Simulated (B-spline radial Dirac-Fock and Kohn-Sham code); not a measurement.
**Subshell cross sections of Lr⁷⁺, photon energy 257 eV**

System: the Lr⁷⁺ ion, [Rn] 5f10.

Model: Dirac-Hartree-Slater photoionisation with all multipoles and Dirac-Fock thresholds. Program: an atomic code on a B-spline grid. The asymmetry parameter β is from the dipole term alone. Kinetic energies are from the vacuum level. Open shells are spread statistically over j, without multiplet splitting.

```tsv
subshell	electrons	binding (eV)	kinetic (eV)	σ (kb)	β
5f5/2	4.29	124.8	132.2	53.7	1.39
5f7/2	5.71	121.6	135.4	58.8	0.86
6s	2	180.7	76.31	36.9	-0.36
6p1/2	2	147.3	109.7	60.7	0.96
6p3/2	4	122.0	135.0	100	-0.38
```

Branching ratios of the spin-orbit partners (statistical value in brackets): 5f 1.09 (1.33), 6p 1.65 (2.00).

Run: 7.3 s of CPU time on 1 thread of Neoverse-V1 (shared host), peak memory 0.43 GiB.

Values without a named source are computed, but for edge energies of neutral atoms, which are taken from tables.
